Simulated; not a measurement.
Values are calculated unless marked as measured or tabulated.
Tc2+, configuration [Ar] 3d10 4s1 4p6 4d6 (not the ground configuration).

Code: a radial shooting solver on a logarithmic mesh with Libxc functionals. Model: scalar-relativistic Kohn-Sham, r2SCAN, spin-polarised, spherical densities, finite nucleus; open shells are filled with parallel spins first (spin-orbit coupling, left out, can overturn this in heavy ions); meta-GGA in the generalised Kohn-Sham scheme; Fermi nuclear charge, rms radius 4.4112 fm.

Energy parts (eV):
total: -116545.170
kinetic: 120341.607
electron-nucleus: -280107.849
Hartree: 46711.939
exchange-correlation: -3490.868

Orbitals (lengths in bohr, moments of r in powers of bohr; r(max) is where P^2 peaks):
orbital  occ.  eigenvalue (eV)   r(max)   <1/r>
1s up       1        -20934.15  0.02228   44.70
1s down     1        -20933.93  0.02228   44.70
2s up       1        -3016.495   0.1261   10.10
2s down     1        -3015.505   0.1261   10.10
2p up       3        -2699.194   0.1009   9.793
2p down     3        -2698.398   0.1009   9.794
3s up       1        -547.2727   0.3716   3.493
3s down     1        -546.7403   0.3718   3.490
3p up       3        -442.1863   0.3652   3.318
3p down     3        -441.5347   0.3655   3.317
3d up       5        -272.6797   0.3121   3.082
3d down     5        -271.6570   0.3125   3.082
4s up       1         -95.8198   0.9509   1.287
4s down     0         -90.1904   0.9460   1.291
4p up       3         -66.8376    1.021   1.153
4p down     3         -61.2812    1.019   1.152
4d up       5         -25.5229    1.235  0.8579
4d down     1         -20.7148    1.249  0.8247

The highest occupied level is 4d down at -20.715 eV. The configuration is held as typed, so some empty levels lie below it. Summed over all electrons, <r^2> = 31.45 bohr^2, which gives a Langevin (diamagnetic) susceptibility term of -24.9 x 10^-6 cm^3/mol. The spin density at the nucleus is 153.9 e/bohr^3 (1s 1.3, 2s -1.0, 3s 2.1, 4s 151.5). The density falls to 0.001 e/bohr^3 at r = 3.50 bohr. Spin moment in Bohr magnetons: 5.

Run time: the run behind this took 0.33 s (wall time) on one thread (processor not recorded).
